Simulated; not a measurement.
**Nudged elastic band run: AlH$_{7}$OSiSn**

Input file:

```yaml
crystal:
  periodic: [false, false, false]
  atoms:
    - { symbol: O, position_ang: [-0.388301, 2.306997, -0.226583] }
    - { symbol: Al, position_ang: [-0.097657, 0.637532, 0.001843] }
    - { symbol: Si, position_ang: [0.230152, -0.310874, 2.254281] }
    - { symbol: Sn, position_ang: [-0.046889, -0.756815, -2.259048] }
    - { symbol: H, position_ang: [-0.442473, 2.9822, 0.4528] }
    - { symbol: H, position_ang: [0.264214, 0.727708, 3.335542] }
    - { symbol: H, position_ang: [1.5164, -1.079787, 2.318242] }
    - { symbol: H, position_ang: [-0.87424, -1.271944, 2.581377] }
    - { symbol: H, position_ang: [-1.479846, -0.550054, -3.183987] }
    - { symbol: H, position_ang: [0.119636, -2.446088, -1.984141] }
    - { symbol: H, position_ang: [1.264404, -0.295975, -3.269826] }
basis:
  gaussian: { orbitals: def2-SVP }
hamiltonian:
  xc: pbe0
neb:
  order_check: false
  images: 9
  f_tol: 0.03
  max_iterations: 60
  final_atoms:
    - { symbol: O, position_ang: [-0.45761576, 2.30240945, 0.17671393] }
    - { symbol: Al, position_ang: [-0.10556987, 0.6307595, 0.13870711] }
    - { symbol: Si, position_ang: [0.25432948, -0.39282233, 2.33762282] }
    - { symbol: Sn, position_ang: [-0.00769183, -0.65823234, -2.19741034] }
    - { symbol: H, position_ang: [-0.64362076, 2.88207251, -0.56401385] }
    - { symbol: H, position_ang: [0.62266404, 0.61217473, 3.384109] }
    - { symbol: H, position_ang: [1.33980235, -1.42514933, 2.27539216] }
    - { symbol: H, position_ang: [-0.99237816, -1.0947933, 2.78944096] }
    - { symbol: H, position_ang: [-1.45286578, -0.47860796, -3.11336773] }
    - { symbol: H, position_ang: [0.24295702, -2.34669891, -2.00210311] }
    - { symbol: H, position_ang: [1.26538926, -0.088212, -3.20459095] }
  initial_path:
    images:
      - { positions_ang: [[-0.388301, 2.306997, -0.226583], [-0.097657, 0.637532, 0.001843], [0.230152, -0.310874, 2.254281], [-0.046889, -0.756815, -2.259048], [-0.442473, 2.9822, 0.4528], [0.264214, 0.727708, 3.335542], [1.5164, -1.079787, 2.318242], [-0.87424, -1.271944, 2.581377], [-1.479846, -0.550054, -3.183987], [0.119636, -2.446088, -1.984141], [1.264404, -0.295975, -3.269826]] }
      - { positions_ang: [[-0.32184118, 2.32557792, -0.15294204], [-0.06570992, 0.63290437, 0.04033165], [0.25530155, -0.34220311, 2.25382476], [-0.03460767, -0.76259368, -2.21416674], [-0.56956394, 2.90461053, 0.40454632], [0.29487012, 0.6918812, 3.33660679], [1.55124449, -1.10313388, 2.30257059], [-0.91570412, -1.10612138, 2.29229584], [-1.505434, -0.54598318, -3.09762197], [0.12325753, -2.45591964, -1.91075061], [1.25358713, -0.29611915, -3.23419458]] }
      - { positions_ang: [[-0.25538136, 2.34415884, -0.07930108], [-0.03376283, 0.62827674, 0.0788203], [0.28045109, -0.37353221, 2.25336852], [-0.02232634, -0.76837237, -2.16928548], [-0.69665487, 2.82702106, 0.35629263], [0.32552623, 0.6560544, 3.33767158], [1.58608898, -1.12648075, 2.28689918], [-0.95716824, -0.94029877, 2.00321468], [-1.531022, -0.54191235, -3.01125694], [0.12687907, -2.46575128, -1.83736022], [1.24277026, -0.29626331, -3.19856316]] }
      - { positions_ang: [[-0.18892154, 2.36273976, -0.00566012], [-0.00181575, 0.62364911, 0.11730895], [0.30560064, -0.40486132, 2.25291228], [-0.01004501, -0.77415105, -2.12440422], [-0.82374581, 2.74943159, 0.30803895], [0.35618235, 0.6202276, 3.33873637], [1.62093347, -1.14982763, 2.27122777], [-0.99863235, -0.77447615, 1.71413352], [-1.55661, -0.53784153, -2.92489192], [0.1305006, -2.47558292, -1.76396984], [1.23195338, -0.29640746, -3.16293174]] }
      - { positions_ang: [[-0.12246172, 2.38132068, 0.06798085], [0.03013134, 0.61902148, 0.1557976], [0.33075018, -0.43619043, 2.25245603], [0.00223632, -0.77992974, -2.07952296], [-0.95083675, 2.67184212, 0.25978526], [0.38683847, 0.5844008, 3.33980115], [1.65577797, -1.1731745, 2.25555636], [-1.04009647, -0.60865354, 1.42505236], [-1.582198, -0.53377071, -2.83852689], [0.13412214, -2.48541456, -1.69057945], [1.22113651, -0.29655162, -3.12730032]] }
      - { positions_ang: [[-0.0560019, 2.3999016, 0.14162181], [0.06207842, 0.61439385, 0.19428625], [0.35589973, -0.46751953, 2.25199979], [0.01451765, -0.78570842, -2.0346417], [-1.07792768, 2.59425266, 0.21153158], [0.41749458, 0.548574, 3.34086594], [1.69062246, -1.19652138, 2.23988495], [-1.08156059, -0.44283092, 1.1359712], [-1.60778599, -0.52969988, -2.75216186], [0.13774367, -2.4952462, -1.61718906], [1.21031964, -0.29669577, -3.09166891]] }
      - { positions_ang: [[-0.13632467, 2.38040317, 0.14864023], [0.02854876, 0.61766698, 0.18317042], [0.33558568, -0.45258009, 2.2691244], [0.01007576, -0.76021321, -2.06719542], [-0.9910663, 2.65181663, 0.05642249], [0.45852848, 0.56129415, 3.34951455], [1.62045844, -1.24224697, 2.24698639], [-1.0637241, -0.5732234, 1.46666515], [-1.57680195, -0.5194815, -2.82440304], [0.15878634, -2.46553674, -1.69417187], [1.22133356, -0.25499902, -3.11425332]] }
      - { positions_ang: [[-0.21664744, 2.36090474, 0.15565866], [-0.0049809, 0.62094011, 0.17205459], [0.31527163, -0.43764065, 2.286249], [0.00563386, -0.73471799, -2.09974915], [-0.90420491, 2.7093806, -0.09868659], [0.49956237, 0.57401429, 3.35816317], [1.55029441, -1.28797256, 2.25408783], [-1.04588762, -0.70361588, 1.79735911], [-1.54581791, -0.50926311, -2.89664421], [0.17982901, -2.43582728, -1.77115468], [1.23234749, -0.21330226, -3.13683773]] }
      - { positions_ang: [[-0.29697022, 2.34140631, 0.16267708], [-0.03851055, 0.62421324, 0.16093876], [0.29495758, -0.42270121, 2.30337361], [0.00119197, -0.70922278, -2.13230288], [-0.81734353, 2.76694457, -0.25379568], [0.54059626, 0.58673444, 3.36681178], [1.48013039, -1.33369815, 2.26118927], [-1.02805113, -0.83400835, 2.12805306], [-1.51483386, -0.49904473, -2.96888539], [0.20087168, -2.40611783, -1.84813749], [1.24336141, -0.17160551, -3.15942213]] }
      - { positions_ang: [[-0.37729299, 2.32190788, 0.16969551], [-0.07204021, 0.62748637, 0.14982293], [0.27464353, -0.40776177, 2.32049821], [-0.00324993, -0.68372756, -2.16485661], [-0.73048214, 2.82450854, -0.40890476], [0.58163015, 0.59945458, 3.37546039], [1.40996637, -1.37942374, 2.26829071], [-1.01021464, -0.96440083, 2.45874701], [-1.48384982, -0.48882634, -3.04112656], [0.22191435, -2.37640837, -1.9251203], [1.25437534, -0.12990875, -3.18200654]] }
      - { positions_ang: [[-0.45761576, 2.30240945, 0.17671393], [-0.10556987, 0.6307595, 0.13870711], [0.25432948, -0.39282233, 2.33762282], [-0.00769183, -0.65823234, -2.19741034], [-0.64362076, 2.88207251, -0.56401385], [0.62266404, 0.61217473, 3.384109], [1.33980235, -1.42514933, 2.27539216], [-0.99237816, -1.0947933, 2.78944096], [-1.45286578, -0.47860796, -3.11336773], [0.24295702, -2.34669891, -2.00210311], [1.26538926, -0.088212, -3.20459095]] }
```

Command:

```bash
$ dft run input.yaml --threads 2 --pin off --max-ram 3072MiB --backend cpu --events-out ev --progress --plain --runs-dir out
```

Output, in part (warnings, iteration lines):

```
NEB end point (image 0): max|allowed force component| = 1.613e-2 eV/Å (the criterion of neb.relax_end_points is 1.000e-2)
NEB end point (image 10): max|allowed force component| = 1.211e-2 eV/Å (the criterion of neb.relax_end_points is 1.000e-2)
NEB iter   1: max|band force component| = 1.187e1 eV/Å  barrier→ = 2.7991 eV  barrier← = 2.7961 eV  Δτ_max = 0.2000 Å  (266 SCF iters)
NEB iter   2: max|band force component| = 1.503e0 eV/Å  barrier→ = 1.4859 eV  barrier← = 1.4829 eV  Δτ_max = 0.2000 Å  (249 SCF iters)
NEB iter   3: max|band force component| = 1.008e0 eV/Å  barrier→ = 0.8590 eV  barrier← = 0.8560 eV  Δτ_max = 0.2000 Å  (246 SCF iters)
NEB iter   4: max|band force component| = 1.120e0 eV/Å  barrier→ = 0.5645 eV  barrier← = 0.5615 eV  Δτ_max = 0.1018 Å  (245 SCF iters)
NEB iter   5: max|band force component| = 1.434e0 eV/Å  barrier→ = 0.4586 eV  barrier← = 0.4556 eV  Δτ_max = 0.0506 Å  (229 SCF iters)
NEB iter   6: max|band force component| = 4.300e-1 eV/Å  barrier→ = 0.4188 eV  barrier← = 0.4158 eV  CI = image 5  Δτ_max = 0.1010 Å  (220 SCF iters)
NEB iter   7: max|band force component| = 5.208e-1 eV/Å  barrier→ = 0.3848 eV  barrier← = 0.3818 eV  CI = image 5  Δτ_max = 0.0501 Å  (230 SCF iters)
NEB iter   8: max|band force component| = 3.179e-1 eV/Å  barrier→ = 0.3694 eV  barrier← = 0.3664 eV  CI = image 5  Δτ_max = 0.0992 Å  (209 SCF iters)
NEB iter   9: max|band force component| = 8.329e-1 eV/Å  barrier→ = 0.3384 eV  barrier← = 0.3353 eV  CI = image 5  Δτ_max = 0.0506 Å  (224 SCF iters)
NEB iter  10: max|band force component| = 2.735e-1 eV/Å  barrier→ = 0.3168 eV  barrier← = 0.3138 eV  CI = image 5  Δτ_max = 0.0999 Å  (211 SCF iters)
NEB iter  11: max|band force component| = 2.965e-1 eV/Å  barrier→ = 0.2624 eV  barrier← = 0.2594 eV  CI = image 5  Δτ_max = 0.0506 Å  (226 SCF iters)
NEB iter  12: max|band force component| = 2.214e-1 eV/Å  barrier→ = 0.2463 eV  barrier← = 0.2432 eV  CI = image 5  Δτ_max = 0.0501 Å  (216 SCF iters)
NEB iter  13: max|band force component| = 2.012e-1 eV/Å  barrier→ = 0.2270 eV  barrier← = 0.2240 eV  CI = image 5  Δτ_max = 0.0504 Å  (209 SCF iters)
NEB iter  14: max|band force component| = 2.392e-1 eV/Å  barrier→ = 0.2058 eV  barrier← = 0.2028 eV  CI = image 5  Δτ_max = 0.0501 Å  (214 SCF iters)
NEB iter  15: max|band force component| = 2.386e-1 eV/Å  barrier→ = 0.1864 eV  barrier← = 0.1833 eV  CI = image 5  Δτ_max = 0.0501 Å  (208 SCF iters)
NEB iter  16: max|band force component| = 2.289e-1 eV/Å  barrier→ = 0.1679 eV  barrier← = 0.1649 eV  CI = image 5  Δτ_max = 0.0501 Å  (214 SCF iters)
NEB iter  17: max|band force component| = 2.399e-1 eV/Å  barrier→ = 0.1495 eV  barrier← = 0.1465 eV  CI = image 5  Δτ_max = 0.0501 Å  (209 SCF iters)
NEB iter  18: max|band force component| = 2.160e-1 eV/Å  barrier→ = 0.1329 eV  barrier← = 0.1299 eV  CI = image 5  Δτ_max = 0.0500 Å  (209 SCF iters)
NEB iter  19: max|band force component| = 1.947e-1 eV/Å  barrier→ = 0.1163 eV  barrier← = 0.1133 eV  CI = image 5  Δτ_max = 0.0501 Å  (209 SCF iters)
NEB iter  20: max|band force component| = 1.538e-1 eV/Å  barrier→ = 0.1022 eV  barrier← = 0.0992 eV  CI = image 5  Δτ_max = 0.0500 Å  (209 SCF iters)
NEB iter  21: max|band force component| = 1.697e-1 eV/Å  barrier→ = 0.0912 eV  barrier← = 0.0882 eV  CI = image 5  Δτ_max = 0.0998 Å  (206 SCF iters)
NEB iter  22: max|band force component| = 1.639e-1 eV/Å  barrier→ = 0.0743 eV  barrier← = 0.0713 eV  CI = image 5  Δτ_max = 0.0999 Å  (211 SCF iters)
NEB iter  23: max|band force component| = 1.572e-1 eV/Å  barrier→ = 0.0625 eV  barrier← = 0.0595 eV  CI = image 5  Δτ_max = 0.1005 Å  (208 SCF iters)
NEB iter  24: max|band force component| = 9.003e-1 eV/Å  barrier→ = 0.0587 eV  barrier← = 0.0557 eV  CI = image 2  Δτ_max = 0.0499 Å  (213 SCF iters)
NEB iter  25: max|band force component| = 7.323e-1 eV/Å  barrier→ = 0.0476 eV  barrier← = 0.0446 eV  CI = image 2  Δτ_max = 0.1006 Å  (208 SCF iters)
NEB iter  26: max|band force component| = 3.989e-1 eV/Å  barrier→ = 0.0499 eV  barrier← = 0.0469 eV  CI = image 5  Δτ_max = 0.2000 Å  (211 SCF iters)
NEB iter  27: max|band force component| = 8.694e-1 eV/Å  barrier→ = 0.0788 eV  barrier← = 0.0757 eV  CI = image 2  Δτ_max = 0.2000 Å  (220 SCF iters)
NEB iter  28: max|band force component| = 6.739e-1 eV/Å  barrier→ = 0.0510 eV  barrier← = 0.0480 eV  CI = image 2  Δτ_max = 0.2000 Å  (220 SCF iters)
NEB iter  29: max|band force component| = 1.087e0 eV/Å  barrier→ = 0.1535 eV  barrier← = 0.1505 eV  CI = image 3  Δτ_max = 0.1004 Å  (231 SCF iters)
NEB iter  30: max|band force component| = 9.842e-1 eV/Å  barrier→ = 0.1238 eV  barrier← = 0.1208 eV  CI = image 3  Δτ_max = 0.2000 Å  (229 SCF iters)
NEB iter  31: max|band force component| = 1.082e0 eV/Å  barrier→ = 0.1309 eV  barrier← = 0.1279 eV  CI = image 3  Δτ_max = 0.1065 Å  (230 SCF iters)
NEB iter  32: max|band force component| = 1.130e0 eV/Å  barrier→ = 0.1460 eV  barrier← = 0.1430 eV  CI = image 3  Δτ_max = 0.1992 Å  (222 SCF iters)
NEB iter  33: max|band force component| = 1.111e0 eV/Å  barrier→ = 0.1491 eV  barrier← = 0.1461 eV  CI = image 3  Δτ_max = 0.1999 Å  (225 SCF iters)
NEB iter  34: max|band force component| = 8.170e-1 eV/Å  barrier→ = 0.1194 eV  barrier← = 0.1164 eV  CI = image 3  Δτ_max = 0.1971 Å  (225 SCF iters)
NEB iter  35: max|band force component| = 6.942e-1 eV/Å  barrier→ = 0.0729 eV  barrier← = 0.0699 eV  CI = image 3  Δτ_max = 0.1546 Å  (218 SCF iters)
NEB iter  36: max|band force component| = 7.170e-1 eV/Å  barrier→ = 0.0796 eV  barrier← = 0.0766 eV  CI = image 3  Δτ_max = 0.1686 Å  (224 SCF iters)
NEB iter  37: max|band force component| = 7.674e-1 eV/Å  barrier→ = 0.0973 eV  barrier← = 0.0943 eV  CI = image 3  Δτ_max = 0.2000 Å  (225 SCF iters)
NEB iter  38: max|band force component| = 8.234e-1 eV/Å  barrier→ = 0.1283 eV  barrier← = 0.1252 eV  CI = image 3  Δτ_max = 0.1985 Å  (230 SCF iters)
NEB iter  39: max|band force component| = 8.769e-1 eV/Å  barrier→ = 0.1665 eV  barrier← = 0.1635 eV  CI = image 3  Δτ_max = 0.1724 Å  (228 SCF iters)
NEB iter  40: max|band force component| = 1.117e0 eV/Å  barrier→ = 0.2199 eV  barrier← = 0.2169 eV  CI = image 3  Δτ_max = 0.1978 Å  (226 SCF iters)
NEB iter  41: max|band force component| = 9.632e-1 eV/Å  barrier→ = 0.2449 eV  barrier← = 0.2419 eV  CI = image 3  Δτ_max = 0.1999 Å  (222 SCF iters)
NEB iter  42: max|band force component| = 1.299e0 eV/Å  barrier→ = 0.2939 eV  barrier← = 0.2909 eV  CI = image 3  Δτ_max = 0.2000 Å  (221 SCF iters)
NEB iter  43: max|band force component| = 1.266e0 eV/Å  barrier→ = 0.3173 eV  barrier← = 0.3143 eV  CI = image 3  Δτ_max = 0.1998 Å  (223 SCF iters)
NEB iter  44: max|band force component| = 1.319e0 eV/Å  barrier→ = 0.3489 eV  barrier← = 0.3459 eV  CI = image 3  Δτ_max = 0.1997 Å  (223 SCF iters)
NEB iter  45: max|band force component| = 1.381e0 eV/Å  barrier→ = 0.3898 eV  barrier← = 0.3868 eV  CI = image 3  Δτ_max = 0.1994 Å  (224 SCF iters)
NEB iter  46: max|band force component| = 1.400e0 eV/Å  barrier→ = 0.4265 eV  barrier← = 0.4235 eV  CI = image 3  Δτ_max = 0.1990 Å  (222 SCF iters)
NEB iter  47: max|band force component| = 1.445e0 eV/Å  barrier→ = 0.4639 eV  barrier← = 0.4608 eV  CI = image 3  Δτ_max = 0.1999 Å  (222 SCF iters)
NEB iter  48: max|band force component| = 1.479e0 eV/Å  barrier→ = 0.5062 eV  barrier← = 0.5032 eV  CI = image 3  Δτ_max = 0.1989 Å  (218 SCF iters)
NEB iter  49: max|band force component| = 1.680e0 eV/Å  barrier→ = 0.5581 eV  barrier← = 0.5551 eV  CI = image 3  Δτ_max = 0.2000 Å  (224 SCF iters)
NEB iter  50: max|band force component| = 1.640e0 eV/Å  barrier→ = 0.6078 eV  barrier← = 0.6048 eV  CI = image 3  Δτ_max = 0.1930 Å  (220 SCF iters)
NEB iter  51: max|band force component| = 1.891e0 eV/Å  barrier→ = 0.6662 eV  barrier← = 0.6632 eV  CI = image 3  Δτ_max = 0.2000 Å  (212 SCF iters)
NEB iter  52: max|band force component| = 1.835e0 eV/Å  barrier→ = 0.7230 eV  barrier← = 0.7200 eV  CI = image 3  Δτ_max = 0.1802 Å  (218 SCF iters)
NEB iter  53: max|band force component| = 1.982e0 eV/Å  barrier→ = 0.7898 eV  barrier← = 0.7868 eV  CI = image 3  Δτ_max = 0.1851 Å  (213 SCF iters)
NEB iter  54: max|band force component| = 1.985e0 eV/Å  barrier→ = 0.8393 eV  barrier← = 0.8363 eV  CI = image 3  Δτ_max = 0.1978 Å  (214 SCF iters)
NEB iter  55: max|band force component| = 1.938e0 eV/Å  barrier→ = 0.8532 eV  barrier← = 0.8502 eV  CI = image 3  Δτ_max = 0.1976 Å  (214 SCF iters)
NEB iter  56: max|band force component| = 1.854e0 eV/Å  barrier→ = 0.8266 eV  barrier← = 0.8236 eV  CI = image 3  Δτ_max = 0.2000 Å  (215 SCF iters)
NEB iter  57: max|band force component| = 1.801e0 eV/Å  barrier→ = 0.7705 eV  barrier← = 0.7675 eV  CI = image 3  Δτ_max = 0.1947 Å  (223 SCF iters)
NEB iter  58: max|band force component| = 1.731e0 eV/Å  barrier→ = 0.7037 eV  barrier← = 0.7007 eV  CI = image 3  Δτ_max = 0.1879 Å  (221 SCF iters)
NEB iter  59: max|band force component| = 1.508e0 eV/Å  barrier→ = 0.5769 eV  barrier← = 0.5739 eV  CI = image 3  Δτ_max = 0.1967 Å  (214 SCF iters)
NEB iter  60: max|band force component| = 1.325e0 eV/Å  barrier→ = 0.4742 eV  barrier← = 0.4712 eV  CI = image 3  Δτ_max = 0.0879 Å  (210 SCF iters)
Error: NEB band did not converge after 60 iterations: max|band force component| = 1.33e0 eV/Å (threshold 3.0e-2); raise `neb.max_iterations` in a new run, which can start from the last band evaluated (`neb.initial_path`, with `crystal.atoms` and `neb.final_atoms` set to its first and last images), …
```

The run ended unconverged. The band didn't meet its force threshold, so its energies are provisional: the largest band force was still 1.33 eV/Å, and over the last iterations the top moved between 0.47 and 0.70 eV. Neighbouring images lie up to 3.2 Å apart, so the band is torn or far too coarse.

Final band:

| image | path coordinate (Å) | energy (kJ/mol) |
| --- | --- | --- |
| 0 | 0.00 | 0.0 |
| 1 | 3.20 | 0.5 |
| 2 | 6.41 | 0.4 |
| 3 | 9.61 | 45.8 |
| 4 | 11.17 | 1.1 |
| 5 | 12.73 | 0.9 |
| 6 | 14.29 | 0.3 |
| 7 | 15.85 | 0.0 |
| 8 | 17.40 | 0.0 |
| 9 | 18.96 | 0.0 |
| 10 | 20.52 | 0.3 |

Run time: 24 min on 2 threads of Arm Neoverse V2, on a shared host, peak memory 0.27 GiB.
